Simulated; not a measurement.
Co6+, 21 electrons, occupied as [Ne] 3s2 3p5 3d4 (not the ground configuration).

Method: scalar-relativistic Kohn-Sham, PBEsol, spin-polarised, spherical densities, finite nucleus; open shells are filled with parallel spins first; Fermi nuclear charge, rms radius 3.7875 fm; computed with a radial shooting solver on a logarithmic mesh with Libxc functionals.

Energy parts (eV):
| part | energy |
|---|---|
| total | -37529.224 |
| kinetic | 38019.997 |
| electron-nucleus | -87489.456 |
| Hartree | 13429.978 |
| exchange-correlation | -1489.744 |

Orbitals (lengths in bohr, moments of r in powers of bohr; <r^-3> diverges for s and p1/2; r(90%) holds 90 % of the orbital's charge):
1s up: occ. 1; eigenvalue (eV) -7707.531; <r> 0.05623; r(90%) 0.100; <r^2> 0.004252
1s down: occ. 1; eigenvalue (eV) -7706.940; <r> 0.05623; r(90%) 0.100; <r^2> 0.004252
2s up: occ. 1; eigenvalue (eV) -1020.441; <r> 0.2557; r(90%) 0.396; <r^2> 0.07719
2s down: occ. 1; eigenvalue (eV) -1016.798; <r> 0.2551; r(90%) 0.395; <r^2> 0.07679
2p up: occ. 3; eigenvalue (eV) -891.7929; <r> 0.2251; r(90%) 0.369; <r^2> 0.06224; <r^-3> 548.5
2p down: occ. 3; eigenvalue (eV) -888.7195; <r> 0.2245; r(90%) 0.367; <r^2> 0.06185; <r^-3> 550.8
3s up: occ. 1; eigenvalue (eV) -215.7195; <r> 0.7389; r(90%) 1.09; <r^2> 0.6252
3s down: occ. 1; eigenvalue (eV) -207.5870; <r> 0.7441; r(90%) 1.10; <r^2> 0.6346
3p up: occ. 3; eigenvalue (eV) -177.9430; <r> 0.7580; r(90%) 1.15; <r^2> 0.6681; <r^-3> 80.15
3p down: occ. 2; eigenvalue (eV) -169.9400; <r> 0.7658; r(90%) 1.16; <r^2> 0.6828; <r^-3> 78.06
3d up: occ. 4; eigenvalue (eV) -117.5064; <r> 0.7811; r(90%) 1.25; <r^2> 0.7345; <r^-3> 8.902
3d down: occ. 0; eigenvalue (eV) -109.6375; <r> 0.7989; r(90%) 1.29; <r^2> 0.7728; <r^-3> 8.656

The highest occupied level is 3d up at -117.51 eV. Spin moment in Bohr magnetons: 5. The electron density at the nucleus is 1.735e+04 e/bohr^3 (large components only). The density falls to 0.001 e/bohr^3 at r = 2.18 bohr. The spin density at the nucleus is -1.665 e/bohr^3 (1s -0.803, 2s -3.418, 3s 2.556).

The calculation behind this needed 0.1 s on one thread (processor not recorded).
